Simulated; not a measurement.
Values are calculated unless marked as measured or tabulated.
Polarisability of the radon ion Rn2+, [Hg] 6p4, at imaginary frequency. Code: a radial shooting solver on a logarithmic mesh with Libxc functionals. Model: scalar-relativistic Kohn-Sham, exchange-only LDA, spin-polarised, spherical densities, finite nucleus; open shells are filled with parallel spins first (spin-orbit coupling, left out, can overturn this in heavy ions); Fermi nuclear charge, rms radius 5.6915 fm. Response by self-consistent Sternheimer equations with the Hartree and adiabatic exchange-only LDA kernel, the relativistic mass of each level held fixed and spin-orbit coupling left out.

w (hartree)  alpha1(iw) (bohr^3)
0.00266                    15.87
0.0143                     15.87
0.0360                     15.82
0.0697                     15.68
0.118                      15.34
0.186                      14.63
0.280                      13.36
0.413                      11.38
0.605                      8.849
0.892                      6.214
1.35                       3.965
2.12                       2.304
3.59                       1.158
6.94                      0.4392
17.5                      0.1037

Static values: alpha1 = 15.87 bohr^3 (2.352 angstrom^3; uncoupled 26.25). C6 = 137.3, triple-dipole C9 = 1536 atomic units. One-pole (London) frequency 4 C6 / (3 alpha1^2) = 0.726 hartree, against 0.842 for minus the highest occupied eigenvalue.

Run time: the run behind this took 1.9 s of wall time on one thread (processor not recorded).
